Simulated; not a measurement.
Relaxation of Si(Me)(OMe)3 (multiplicity 1). Method: PBE0/def2-SVP, unrestricted.

Input:
```yaml
crystal:
  periodic: [false, false, false]
  atoms:
    - { symbol: C, position_ang: [-2.3802, -1.2546, -0.5139] }
    - { symbol: O, position_ang: [-1.5016, -0.1956, -0.6354] }
    - { symbol: Si, position_ang: [0.0319, -0.0221, -0.0532] }
    - { symbol: C, position_ang: [0.0104, 0.0028, 1.8644] }
    - { symbol: O, position_ang: [0.6065, 1.3712, -0.7228] }
    - { symbol: C, position_ang: [0.0699, 2.6615, -0.6226] }
    - { symbol: O, position_ang: [0.864, -1.1963, -0.6469] }
    - { symbol: C, position_ang: [2.2921, -1.4063, -0.5292] }
    - { symbol: H, position_ang: [-1.887, -2.1709, -0.9558] }
    - { symbol: H, position_ang: [-2.614, -1.4557, 0.5069] }
    - { symbol: H, position_ang: [-3.2854, -1.0558, -1.0988] }
    - { symbol: H, position_ang: [-0.6763, 0.8281, 2.2073] }
    - { symbol: H, position_ang: [1.019, 0.253, 2.2513] }
    - { symbol: H, position_ang: [-0.3384, -0.9407, 2.2609] }
    - { symbol: H, position_ang: [-0.9013, 2.6838, -1.0086] }
    - { symbol: H, position_ang: [0.7724, 3.3144, -1.1989] }
    - { symbol: H, position_ang: [0.0268, 3.0221, 0.4132] }
    - { symbol: H, position_ang: [2.7983, -0.579, -0.9842] }
    - { symbol: H, position_ang: [2.5247, -2.3294, -1.0518] }
    - { symbol: H, position_ang: [2.5682, -1.5304, 0.5181] }
basis:
  gaussian: { orbitals: def2-SVP }
hamiltonian:
  xc: pbe0
magnetization:
  spin_polarized: true
  initial_magnetization: 0
relax:
  f_tol: 0.004
  max_steps: 150
  escape_saddle: false
```

Output:

```
[...]
these checks for a lower state are left out or cut short: starts, cluster_reference, orbital_swaps, neighbouring_geometries, increment
integrals: 0.22 GiB planned
1905 factors; integrals over basis functions are off by at most 5.3e-4 eV
mean field: 1.97 GiB planned
mean field -18340.18986722 eV, -673.9895461930 hartree, gradient 7.4e-6 eV, S^2 0.000000; 0 other end points of the search recorded, 0 dependent functions left out
the calculation of the forces begins
reference -18340.18990248 eV, -673.9895474888 hartree; 37, 37 occupied and 139, 139 virtual orbitals, 1905 factors
relax step  44: F+E_penalty+E_count = -18340.18986722 eV  Δ(F+E_penalty+E_count) = -5.441e-4 eV  max|allowed force component| = 7.729e-2 eV/Å  Δτ_max = 0.0578 Å  (30 SCF iters, accepted)
these checks for a lower state are left out or cut short: starts, cluster_reference, orbital_swaps, neighbouring_geometries, increment
integrals: 0.22 GiB planned
1905 factors; integrals over basis functions are off by at most 5.3e-4 eV
mean field: 2.20 GiB planned
mean field evaluation 320: about -18340.1904 eV, gradient 4.1e-5 eV
mean field -18340.19041846 eV, -673.9895664510 hartree, gradient 7.9e-6 eV, S^2 0.000000; 0 other end points of the search recorded, 0 dependent functions left out
the calculation of the forces begins
reference -18340.19045376 eV, -673.9895677481 hartree; 37, 37 occupied and 139, 139 virtual orbitals, 1905 factors
relax step  45: F+E_penalty+E_count = -18340.19041846 eV  Δ(F+E_penalty+E_count) = -5.512e-4 eV  max|allowed force component| = 5.187e-2 eV/Å  Δτ_max = 0.0343 Å  (31 SCF iters, accepted)
these checks for a lower state are left out or cut short: starts, cluster_reference, orbital_swaps, neighbouring_geometries, increment
integrals: 0.22 GiB planned
1905 factors; integrals over basis functions are off by at most 5.4e-4 eV
mean field: 2.20 GiB planned
mean field -18340.19103507 eV, -673.9895891109 hartree, gradient 8.1e-6 eV, S^2 0.000000; 0 other end points of the search recorded, 0 dependent functions left out
the calculation of the forces begins
reference -18340.19107040 eV, -673.9895904094 hartree; 37, 37 occupied and 139, 139 virtual orbitals, 1905 factors
relax step  46: F+E_penalty+E_count = -18340.19103507 eV  Δ(F+E_penalty+E_count) = -6.166e-4 eV  max|allowed force component| = 2.611e-2 eV/Å  Δτ_max = 0.0510 Å  (30 SCF iters, accepted)
these checks for a lower state are left out or cut short: starts, cluster_reference, orbital_swaps, neighbouring_geometries, increment
integrals: 0.22 GiB planned
1905 factors; integrals over basis functions are off by at most 5.4e-4 eV
mean field: 2.20 GiB planned
mean field -18340.19134972 eV, -673.9896006740 hartree, gradient 7.9e-6 eV, S^2 0.000000; 0 other end points of the search recorded, 0 dependent functions left out
the calculation of the forces begins
reference -18340.19138506 eV, -673.9896019727 hartree; 37, 37 occupied and 139, 139 virtual orbitals, 1905 factors
relax step  47: F+E_penalty+E_count = -18340.19134972 eV  Δ(F+E_penalty+E_count) = -3.146e-4 eV  max|allowed force component| = 4.201e-2 eV/Å  Δτ_max = 0.0541 Å  (29 SCF iters, accepted)
these checks for a lower state are left out or cut short: starts, cluster_reference, orbital_swaps, neighbouring_geometries, increment
integrals: 0.22 GiB planned
1905 factors; integrals over basis functions are off by at most 5.4e-4 eV
mean field: 2.20 GiB planned
mean field -18340.19146411 eV, -673.9896048777 hartree, gradient 8.0e-6 eV, S^2 0.000000; 0 other end points of the search recorded, 0 dependent functions left out
the calculation of the forces begins
reference -18340.19149944 eV, -673.9896061761 hartree; 37, 37 occupied and 139, 139 virtual orbitals, 1905 factors
relax step  48: F+E_penalty+E_count = -18340.19146411 eV  Δ(F+E_penalty+E_count) = -1.144e-4 eV  max|allowed force component| = 2.926e-2 eV/Å  Δτ_max = 0.0125 Å  (26 SCF iters, accepted)
these checks for a lower state are left out or cut short: starts, cluster_reference, orbital_swaps, neighbouring_geometries, increment
integrals: 0.22 GiB planned
1905 factors; integrals over basis functions are off by at most 5.5e-4 eV
mean field: 1.96 GiB planned
mean field -18340.19159708 eV, -673.9896097645 hartree, gradient 7.9e-6 eV, S^2 0.000000; 0 other end points of the search recorded, 0 dependent functions left out
the calculation of the forces begins
reference -18340.19163240 eV, -673.9896110622 hartree; 37, 37 occupied and 139, 139 virtual orbitals, 1905 factors
relax step  49: F+E_penalty+E_count = -18340.19159708 eV  Δ(F+E_penalty+E_count) = -1.330e-4 eV  max|allowed force component| = 1.292e-2 eV/Å  Δτ_max = 0.0272 Å  (30 SCF iters, accepted)
these checks for a lower state are left out or cut short: starts, cluster_reference, orbital_swaps, neighbouring_geometries, increment
integrals: 0.22 GiB planned
1905 factors; integrals over basis functions are off by at most 5.5e-4 eV
mean field: 1.96 GiB planned
mean field evaluation 352: about -18340.1889 eV, gradient 6.0e-1 eV
mean field -18340.19162680 eV, -673.9896108566 hartree, gradient 1.3e-5 eV, S^2 0.000000; 0 other end points of the search recorded, 0 dependent functions left out
the calculation of the forces begins
reference -18340.19166211 eV, -673.9896121540 hartree; 37, 37 occupied and 139, 139 virtual orbitals, 1905 factors
relax step  50: F+E_penalty+E_count = -18340.19162680 eV  Δ(F+E_penalty+E_count) = -2.972e-5 eV  max|allowed force component| = 5.667e-3 eV/Å  Δτ_max = 0.0201 Å  (25 SCF iters, accepted)
these checks for a lower state are left out or cut short: starts, cluster_reference, orbital_swaps, neighbouring_geometries, increment
integrals: 0.22 GiB planned
1905 factors; integrals over basis functions are off by at most 5.5e-4 eV
mean field: 1.99 GiB planned
mean field -18340.19163447 eV, -673.9896111383 hartree, gradient 2.3e-5 eV, S^2 0.000000; 0 other end points of the search recorded, 0 dependent functions left out
the calculation of the forces begins
reference -18340.19166977 eV, -673.9896124357 hartree; 37, 37 occupied and 139, 139 virtual orbitals, 1905 factors
relax step  51: F+E_penalty+E_count = -18340.19163447 eV  Δ(F+E_penalty+E_count) = -7.666e-6 eV  max|allowed force component| = 2.866e-3 eV/Å  Δτ_max = 0.0084 Å  (24 SCF iters, accepted)
integrals: 0.22 GiB planned
1905 factors; integrals over basis functions are off by at most 5.5e-4 eV
mean field: 1.99 GiB planned
mean field -18340.19163447 eV, -673.9896111383 hartree, gradient 2.3e-5 eV, S^2 0.000000; 1 other end points of the search recorded, 0 dependent functions left out
the calculation of the forces begins
reference -18340.19166977 eV, -673.9896124357 hartree; 37, 37 occupied and 139, 139 virtual orbitals, 1905 factors
Total energy: -18340.19166977 eV, -673.9896124357 hartree
Atom 0 at    -2.321388    -1.145119    -0.601805 Å, force    -0.001864     0.001176     0.001258 eV/Å
Atom 1 at    -1.676797     0.003158    -0.127533 Å, force    -0.000388    -0.002685    -0.001110 eV/Å
Atom 2 at    -0.115373     0.143758     0.389052 Å, force    -0.001001    -0.000941    -0.000288 eV/Å
Atom 3 at     0.127455    -0.249694     2.184118 Å, force    -0.000398    -0.000585    -0.000018 eV/Å
Atom 4 at     0.331741     1.719280     0.183671 Å, force     0.000080     0.000486     0.000201 eV/Å
Atom 5 at     0.110352     2.473062    -0.978395 Å, force    -0.000512     0.001247     0.000210 eV/Å
Atom 6 at     0.746493    -0.881836    -0.595762 Å, force    -0.001781    -0.000351    -0.000697 eV/Å
Atom 7 at     2.119530    -1.133596    -0.519895 Å, force     0.000702     0.000095     0.000483 eV/Å
Atom 8 at    -1.645987    -1.777911    -1.202201 Å, force    -0.000399     0.000213     0.000888 eV/Å
Atom 9 at    -2.722114    -1.755846     0.227931 Å, force     0.001557     0.001828    -0.002866 eV/Å
Atom 10 at    -3.170564    -0.843821    -1.235508 Å, force     0.001619    -0.000264     0.001913 eV/Å
Atom 11 at    -0.527431     0.381149     2.803525 Å, force    -0.000052     0.000048     0.000201 eV/Å
Atom 12 at     1.166485    -0.062454     2.495773 Å, force     0.000449    -0.000047     0.000405 eV/Å
Atom 13 at    -0.109381    -1.304123     2.393573 Å, force     0.000236     0.001274    -0.000612 eV/Å
Atom 14 at    -0.943582     2.422763    -1.301136 Å, force    -0.000414    -0.000645     0.000540 eV/Å
Atom 15 at     0.741753     2.128488    -1.816851 Å, force     0.001132    -0.000339    -0.000685 eV/Å
Atom 16 at     0.361521     3.524803    -0.771521 Å, force    -0.000108    -0.000807     0.000069 eV/Å
Atom 17 at     2.718285    -0.208423    -0.603189 Å, force     0.000681    -0.000063     0.000106 eV/Å
Atom 18 at     2.408416    -1.798512    -1.348880 Å, force     0.000151     0.000389     0.000313 eV/Å
Atom 19 at     2.400584    -1.635028     0.425030 Å, force     0.000310    -0.000030    -0.000309 eV/Å
Dipole moment:     0.144047    -0.202877    -0.037877 e Å
```

Vibrations at the relaxed geometry, end of the output:

```
Atom 14 at    -0.943582     2.422763    -1.301136 Å, force    -0.000407    -0.000686     0.000514 eV/Å
Atom 15 at     0.741753     2.128488    -1.816851 Å, force     0.001154    -0.000324    -0.000717 eV/Å
Atom 16 at     0.361521     3.524803    -0.771521 Å, force    -0.000112    -0.000804     0.000063 eV/Å
Atom 17 at     2.718285    -0.208423    -0.603189 Å, force     0.000696    -0.000091     0.000098 eV/Å
Atom 18 at     2.408416    -1.798512    -1.348880 Å, force     0.000139     0.000389     0.000301 eV/Å
Atom 19 at     2.400584    -1.635028     0.425030 Å, force     0.000123     0.000019    -0.000290 eV/Å
Dipole moment:     0.144053    -0.202875    -0.037876 e Å
Vibrations: 43.23 48.55 59.56 78.16 83.97 90.44 116.56 125.41 146.42 183.57 218.14 245.79 344.12 377.71 407.44 625.35 739.55 748.22 808.94 857.89 878.48 1171.32 1176.43 1179.86 1181.34 1181.46 1185.16 1221.49 1226.05 1238.72 1274.96 1424.42 1426.97 1466.59 1470.10 1474.21 1476.75 1478.18 1478.88 1480.18 1481.79 1482.49 3011.48 3020.29 3024.66 3065.29 3088.30 3104.82 3108.38 3130.60 3133.44 3138.76 3168.23 3174.59 cm⁻¹, zero-point energy 4.498994 eV
```

Outcome: the intended bonds are there, in a shape that is tetrahedral; minimum. No other multiplicity that converged ends lower. <S²> = 0.00. Bonds are judged by distance (1.2 times the sum of covalent radii, 1.32 for bridging hydrogen, 1.5 where pieces are held stiffly; atoms across a flat four-ring of two O, N, S or halogen bridges, and doubly bridged s-block atoms, are not joined).
